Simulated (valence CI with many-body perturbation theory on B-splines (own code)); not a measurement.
## Forbidden lines of Og¹⁵⁺

Level of theory: relativistic CI+MBPT: three valence electrons over a frozen Dirac-Fock core [Rn] 5f14, radial functions for each j: 9 s, 9 p, 10 d, 8 f, 5 g, 3 h, 1 i, with the one-electron correlation potential Σ1 (screened to all orders), the two-electron term Σ2, the three-electron term Σ3, Breit, model QED; selected single and double excitations, second order for the rest (own B-spline code, finite nucleus).

No measured spectrum was set against this ion. As an estimate, terms of the open shell hold to 2 to 4 % of their energy, and close levels can change places. Core correlation moves these levels by up to 12000 cm⁻¹, and in measured spectra 5 to 20 % of such shifts remained as error; rates that hang on mixing are uncertain with them. The list stops below the first excitations out of the core. The start configuration was taken from a lighter ion of the sequence.

Lines 1 to 50 of 119 in falling wavelength, among levels below 418200 cm⁻¹, chosen from the decays that carry over 1 % of a level's rate. Wavelengths and rates use the calculated energies, so an error of 3000 cm⁻¹ moves a line at 796.5 nm by 24 % and its rate by three times that or more. Electric multipoles are in the length gauge, E1 and E2 with the static RPA response of the core. Weak lines are less certain than strong ones. Lines between different terms over intervals too small for the method are left out, as are lines whose strength nearly cancels. Branching is blank where the lifetime is uncertain.

Levels are named by their leading jj configuration (3d3/2^4 stands for four electrons in 3d with j = 3/2), which in mixed levels can hold well under half, so a name can repeat and another be missing. Letters in brackets count levels of one name in rising energy.

```tsv
λ vac (nm)	Upper	Lower	Type	A (s⁻¹)	Branch %
796.5	(6d3/2^2 6d5/2) J=7/2	(6d3/2^2 6d5/2) J=5/2 [a]	M1	2.51e+01	53.5
755.9	(6d3/2^2 6d5/2) J=9/2	(6d3/2^2 6d5/2) J=5/2 [a]	E2	3.58e-05	
373.1	(6d3/2 6d5/2^2) J=7/2 [b]	(6d3/2 6d5/2^2) J=7/2 [a]	M1	4.37e+01	1.1
366.6	(6d3/2^2 6d5/2) J=5/2 [b]	(6d3/2^2 6d5/2) J=7/2	M1	2.10e+01	2.4
300.5	(6d3/2^2 6d5/2) J=5/2 [b]	(6d3/2^2 6d5/2) J=3/2	M1	1.08e+02	12.4
273.8	(6d3/2 6d5/2^2) J=3/2 [b]	(6d3/2 6d5/2^2) J=1/2	M1	9.61e+01	1.1
258.2	(6d3/2 6d5/2^2) J=3/2 [b]	(6d3/2 6d5/2^2) J=3/2 [a]	M1	1.44e+02	1.7
251.1	(6d3/2^2 6d5/2) J=5/2 [b]	(6d3/2^2 6d5/2) J=5/2 [a]	M1	3.26e+01	3.7
211.1	(6d5/2^3) J=3/2	(6d3/2 6d5/2^2) J=3/2 [b]	M1	3.51e+02	2.2
209.6	(6d3/2 6d5/2^2) J=3/2 [a]	(6d3/2^2 6d5/2) J=5/2 [b]	M1	2.63e+02	1.7
188.8	(6d3/2 6d5/2^2) J=5/2 [a]	(6d3/2^2 6d5/2) J=5/2 [b]	M1	1.57e+03	19.6
165.2	(6d5/2^3) J=5/2	(6d3/2 6d5/2^2) J=3/2 [b]	M1	9.16e+02	4.5
159.2	(6d3/2 6d5/2^2) J=5/2 [b]	(6d3/2^2 6d5/2) J=5/2 [b]	M1	1.88e+03	38.8
156.4	(6d3/2 6d5/2^2) J=7/2 [b]	(6d3/2^2 6d5/2) J=5/2 [b]	M1	5.24e+02	13.2
155.3	(6d3/2 6d5/2^2) J=7/2 [a]	(6d3/2^2 6d5/2) J=7/2	M1	2.35e+03	18.4
154.0	(6d5/2^3) J=9/2	(6d3/2 6d5/2^2) J=11/2	M1	5.11e+02	3.3
151.9	(6d3/2^2 6d5/2) J=5/2 [a]	(6d3/2^3) J=3/2	M1	6.84e+03	100.0
149.6	(6d3/2 6d5/2 7s) J=7/2 [a]	(6d3/2^2 7s) J=5/2	M1	6.47e+03	3.0
143.5	(6d3/2 6d5/2^2) J=9/2	(6d3/2^2 6d5/2) J=9/2	M1	4.61e+03	62.3
142.1	(6d3/2 6d5/2^2) J=9/2	(6d3/2^2 6d5/2) J=7/2	M1	2.76e+03	37.3
140.8	(6d5/2^3) J=3/2	(6d3/2 6d5/2^2) J=5/2 [b]	M1	6.31e+02	4.0
138.2	(6d3/2^2 6d5/2) J=3/2	(6d3/2^3) J=3/2	M1	5.37e+03	99.6
133.5	(6d3/2 6d5/2^2) J=3/2 [a]	(6d3/2^2 6d5/2) J=1/2	M1	1.57e+03	10.4
130.7	(6d5/2^3) J=9/2	(6d3/2 6d5/2^2) J=9/2	M1	6.03e+03	39.2
129.9	(6d3/2 6d5/2^2) J=7/2 [a]	(6d3/2^2 6d5/2) J=5/2 [a]	M1	1.04e+04	81.4
129.7	(6d3/2 6d5/2^2) J=1/2	(6d3/2^2 6d5/2) J=1/2	M1	9.00e+03	92.4
127.6	(6d3/2^2 6d5/2) J=7/2	(6d3/2^3) J=3/2	E2	2.18e+01	46.5
127.4	(6d3/2^2 6d5/2) J=1/2	(6d3/2^3) J=3/2	M1	2.01e+03	95.4
127.4	(6d3/2^2 6d5/2) J=1/2	(6d3/2^3) J=3/2	E2	9.27e+01	4.4
126.1	(6d3/2 6d5/2 7s) J=5/2 [a]	(6d3/2^2 7s) J=3/2	M1	6.36e+03	3.0
124.6	(6d3/2 6d5/2^2) J=5/2 [a]	(6d3/2^2 6d5/2) J=7/2	M1	2.66e+02	3.3
123.7	(6d5/2^3) J=3/2	(6d3/2 6d5/2^2) J=5/2 [a]	M1	4.92e+03	30.9
123.5	(6d3/2 6d5/2^2) J=3/2 [a]	(6d3/2^2 6d5/2) J=3/2	M1	9.13e+03	60.4
123.0	(6d3/2 6d5/2^2) J=11/2	(6d3/2^2 6d5/2) J=9/2	M1	3.04e+03	99.0
121.2	(6d5/2^3) J=9/2	(6d3/2 6d5/2^2) J=7/2 [a]	M1	8.64e+03	56.2
120.5	(6d5/2^3) J=5/2	(6d3/2 6d5/2^2) J=7/2 [b]	M1	1.87e+03	9.2
120.2	(6d3/2 6d5/2^2) J=1/2	(6d3/2^2 6d5/2) J=3/2	M1	5.66e+02	5.8
119.6	(6d3/2 6d5/2 7s) J=5/2 [b]	(6d3/2^2 7s) J=5/2	M1	3.65e+03	1.2
119.2	(6d5/2^3) J=3/2	(6d3/2 6d5/2^2) J=1/2	M1	3.82e+03	24.0
118.8	(6d5/2^3) J=5/2	(6d3/2 6d5/2^2) J=5/2 [b]	M1	2.76e+03	13.6
116.1	(6d5/2^3) J=3/2	(6d3/2 6d5/2^2) J=3/2 [a]	M1	5.84e+03	36.7
115.9	(6d3/2 6d5/2^2) J=5/2 [a]	(6d3/2^2 6d5/2) J=3/2	M1	5.25e+03	65.8
115.7	(6d3/2 6d5/2^2) J=3/2 [b]	(6d3/2^2 6d5/2) J=5/2 [b]	M1	4.88e+03	57.9
114.2	(6d3/2 6d5/2^2) J=3/2 [a]	(6d3/2^2 6d5/2) J=5/2 [a]	M1	4.01e+03	26.5
111.0	(6d3/2 6d5/2^2) J=5/2 [b]	(6d3/2^2 6d5/2) J=7/2	M1	2.45e+03	50.5
110.5	(6d3/2 6d5/2^2) J=7/2 [b]	(6d3/2^2 6d5/2) J=9/2	M1	1.35e+03	33.9
110.5	(6d3/2 6d5/2^2) J=7/2 [b]	(6d3/2^2 6d5/2) J=9/2	E2	7.65e+01	1.9
109.6	(6d3/2 6d5/2^2) J=7/2 [b]	(6d3/2^2 6d5/2) J=7/2	M1	1.62e+03	40.7
107.8	(6d3/2 6d5/2^2) J=5/2 [a]	(6d3/2^2 6d5/2) J=5/2 [a]	M1	7.74e+02	9.7
106.4	(6d5/2^3) J=5/2	(6d3/2 6d5/2^2) J=5/2 [a]	M1	5.39e+03	26.6
```

Cost: the run behind this took 2 min (wall time) on one thread of Arm Neoverse V1. The host was shared, so the time is rough.
